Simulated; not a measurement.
Am+, configuration [Rn] 5f7 7s1. Method: scalar-relativistic Kohn-Sham, PBE, spin-unpolarised, spherical densities, point nucleus; computed with a radial shooting solver on a logarithmic mesh with Libxc functionals.

Unscreened Slater integrals over Kohn-Sham orbitals (cm^-1).

F0(5f,5f): 150800
F2(5f,5f): 72879
F4(5f,5f): 46938
F6(5f,5f): 34234
F0(5f,7s): 66808
G3(5f,7s): 4655.2
F0(5f,6p): 125400
F2(5f,6p): 56389
G2(5f,6p): 39799
G4(5f,6p): 28746
F0(5f,6s): 144880
G3(5f,6s): 46835
F0(7s,7s): 53171
F0(7s,6p): 65134
G1(7s,6p): 6691.8
F0(7s,6s): 66692
G0(7s,6s): 2573.4
F0(6p,6p): 113610
F2(6p,6p): 61914
F0(6p,6s): 125010
G1(6p,6s): 76724
F0(6s,6s): 142410

Derived for the open shells (J is the average intra-shell exchange parameter used in DFT+U). 5f: F4/F2 = 0.644, F6/F2 = 0.470, J = (286 F2 + 195 F4 + 250 F6)/6435 = 5991 cm^-1.

Run time: the run behind this took 0.17 s of wall time on one thread (processor not recorded).
